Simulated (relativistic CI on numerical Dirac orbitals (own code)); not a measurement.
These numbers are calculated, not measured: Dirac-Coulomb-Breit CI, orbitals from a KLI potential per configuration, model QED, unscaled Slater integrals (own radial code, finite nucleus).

Configurations in the expansion (outside the closed core 1s2): 2s²2p³, 2s2p⁴, 2p⁵, 2s²2p²3s, 2s²2p²3p, 2p⁴3s, 2s²2p²3d, 2p⁴3p, 2p⁴3d, 2s2p³3s, 2s2p³3p, 2s2p³3d, 2s²2p²4s, 2s²2p²4p, 2s²2p²4d, 2s²2p²4f, 2s²2p3s², 2s²2p3s3p, 2s²2p3s3d, 2s²2p²5s, 2s²2p3p², 2s²2p²5p, 2s²2p²5d, 2s²2p²5f, 2s²2p²5g, 2s²2p3p3d, 2s2p³4s, 2s2p²3s², 2s2p³4p, 2s²2p3d², 2s2p³4d, 2s2p³4f, 2s2p²3s3p, 2s2p²3s3d, 2s2p²3p², 2s2p²3p3d. Levels of other configurations are missing.

At this charge energies of transitions that change n are usually good to better than 1 %, and those within a shell (Δn = 0) to a few per cent.

Outline of the computed level scheme of Bk XCI. Lowest level of each configuration: 2s²2p³ ²P°3/2 at 0.0 eV; 2s2p⁴ ⁴P5/2 at 5700.6 eV; 2p⁵ ²P°3/2 at 11667.0 eV; 2s²2p²3s ⁴P1/2 at 14874.0 eV; 2s²2p²3p ²P°1/2 at 15040.8 eV; 2s²2p²3d ²D3/2 at 16696.8 eV; 2s2p³3s ⁴P°5/2 at 20553.5 eV; 2s2p³3p ²D5/2 at 20732.0 eV; 2s²2p²4s ⁴P1/2 at 21705.1 eV.

Some strong electric-dipole decays among the lowest 44 levels: 2s²2p²3d ²D5/2 → 2s²2p³ ²P°3/2 (4.6e+15 s⁻¹); 2s2p³3p ²P1/2 → 2s²2p³ ²P°3/2 (1.8e+15 s⁻¹); 2s2p³3p ²D5/2 → 2s²2p³ ²P°3/2 (1.8e+15 s⁻¹); 2s2p³3p ²D3/2 → 2s²2p³ ²P°3/2 (1.1e+15 s⁻¹); 2s²2p²3s ⁴P1/2 → 2s²2p³ ²P°3/2 (9.8e+14 s⁻¹); 2s²2p²3s ²P1/2 → 2s²2p³ ⁴S°3/2 (8.2e+14 s⁻¹); 2s²2p²3d ²D3/2 → 2s²2p³ ²P°3/2 (7.9e+14 s⁻¹); 2s2p³3s ²P°3/2 → 2s2p⁴ ⁴P5/2 (7.4e+14 s⁻¹).

LS names give the leading component of a level, which can be under half, so a name can repeat, a term be missing and a line seem to break the LS rules.

The calculation behind this needed 2.4 s of wall time on one thread (processor not recorded).
